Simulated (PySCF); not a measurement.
Work out the structure from these simulated measurements.

Formula: C4H12OSi2.

| Quantity | Value |
| --- | --- |
| Rotational structure | rotational constants A, B, C: 3.791, 1.081, 0.925 GHz [PBE0-D3(BJ)/def2-SVP] |
| XPS | Si2p3/2 106.7, Si2p3/2 107.0, C1s 290.1, C1s 290.1, C1s 290.2, C1s 290.8, O1s 537.3, Si1s 1846.5, Si1s 1846.9 eV [ΔSCF SCAN, pcX-2 on the ionised atom, pcseg-1 elsewhere, spin-free X2C, 2p3/2 from a spin–orbit splitting computed afterwards within the 2p shell] |
| Triplet | lowest triplet excitation (Tamm–Dancoff): 7.02 eV [TDA CAM-B3LYP/def2-SVPD] |
| UV, first state | lowest singlet excitation: 7.34 eV (169 nm, f = 0.001) [TDDFT CAM-B3LYP/def2-SVPD] |
| UV, strongest line | among the 10 lowest singlet transitions: S7 at 8.09 eV (153 nm, f = 0.064) [TDDFT CAM-B3LYP/def2-SVPD] |
| 1H NMR | chemical shifts (computed TMS as zero) by class: 5.07 (1 H), 4.91 (1 H), 4.88 (1 H), 1.08 (1 H), 1.08 (1 H), 1.00 (1 H), 0.95 (1 H), 0.91 (3 H), 0.53 (1 H), 0.50 (1 H) ppm [GIAO PBE0/pcSseg-1] |
| 13C NMR | chemical shifts (computed TMS as zero) by class: 10.2 (1 C), 9.3 (1 C), 8.3 (1 C), 6.4 (1 C) ppm [GIAO PBE0/pcSseg-1] |
| Valence photoelectron | vertical ionisation energy: 10.03 eV [ΔSCF CAM-B3LYP/def2-SVPD] |
| Dipole | 1.70 D [CAM-B3LYP/def2-SVPD] |

Gas-phase values; electronic properties from PySCF, density fitting. Levels stand in brackets. One conformer (not necessarily the lowest) at the PBE0-D3(BJ)/def2-SVP geometry, without solvent, vibrations or thermal averaging. Each NMR value is the plain mean over a class of atoms that symmetry, rotation or inversion makes alike.

Task: Propose a structure and show how it fits.

Result: Numbering: `[CH3:1][CH2:2][Si@@H:3]1[CH2:4][CH2:5][SiH2:6][O:7]1`. Its formula, C4H12OSi2, gives 1 degree of unsaturation: 1 ring and 0 π bonds in the structure found. 4 carbons fall into 4 classes; from least to most shielded: chain sp3 carbon bound to silicon [C2] (10.2 ppm), ring sp3 carbon bound to silicon [C4] (9.3 ppm), ring sp3 carbon bound to silicon [C5] (8.3 ppm), methyl carbon [C1] (6.4 ppm). Hydrogen classes from least to most shielded: 1 H on an oxygen-bound silicon, Si6 (5.07 ppm), 1 H on an oxygen-bound silicon, Si6 (4.91 ppm), 1 H on an oxygen-bound silicon, Si3 (4.88 ppm), 1 H on an sp3 carbon bound to silicon, C4 (1.08 ppm), 1 H on an sp3 carbon bound to silicon, C2 (1.08 ppm), 1 H on an sp3 carbon bound to silicon, C5 (1.00 ppm), 1 H on an sp3 carbon bound to silicon, C5 (0.95 ppm), 3 H on a methyl carbon, C1 (0.91 ppm, a mean of values up to 0.6 ppm apart in this geometry), 1 H on an sp3 carbon bound to silicon, C2 (0.53 ppm), 1 H on an sp3 carbon bound to silicon, C4 (0.50 ppm). The core levels belong to: Si2p3/2 106.7 eV, oxygen-bound silicon [Si3]; Si2p3/2 107.0 eV, oxygen-bound silicon [Si6]; C1s 290.1 eV, sp3 carbon bound to silicon [C2]; C1s 290.1 eV, sp3 carbon bound to silicon [C4]; C1s 290.2 eV, sp3 carbon bound to silicon [C5]; C1s 290.8 eV, methyl carbon [C1]; O1s 537.3 eV, siloxane oxygen [O7]; Si1s 1846.5 eV, oxygen-bound silicon [Si3]; Si1s 1846.9 eV, oxygen-bound silicon [Si6]. The first electron is taken from the HOMO, whose largest Löwdin shares are 0.23 on an sp3 carbon bound to silicon, 0.15 on an oxygen-bound silicon and 0.14 on each of 2 atoms of one kind (sp3 carbon bound to silicon). The optimised geometry has point group C1 and is an asymmetric top. Structure: `CC[Si@@H]1CC[SiH2]O1`. Computed isomers that give other values at the same levels: `CCO[SiH]1C[SiH2]C1` (13C chemical shifts (computed TMS as zero) by class: 60.8 (1 C), 20.2 (1 C), -0.9 (2 C) ppm); `[SiH3]O[SiH]1CCCC1` (core binding energies: Si2p3/2 106.7, Si2p3/2 107.4, C1s 289.8 (×2), C1s 290.5 (×2), O1s 537.5, Si1s 1846.6, Si1s 1847.3 eV). The assignments are read from this structure; whether some other isomer fits the data as well wasn't checked. The mirror image fits equally.

Run times: 6 timed runs behind this (inputs of 19 atoms) took 23 s to 5.7 min of wall time each (median 84 s), on one thread of Arm Neoverse N1 or Arm Neoverse V2 (where recorded). Among them: PBE0/pcSseg-1 NMR shielding (2 runs), 23 to 40 s each; PBE0-D3(BJ)/def2-SVP geometry optimisation, 84 s; TDDFT CAM-B3LYP/def2-SVPD, 5.7 min. This isn't a like-for-like benchmark. Some hosts were shared with other jobs, which can slow a run.
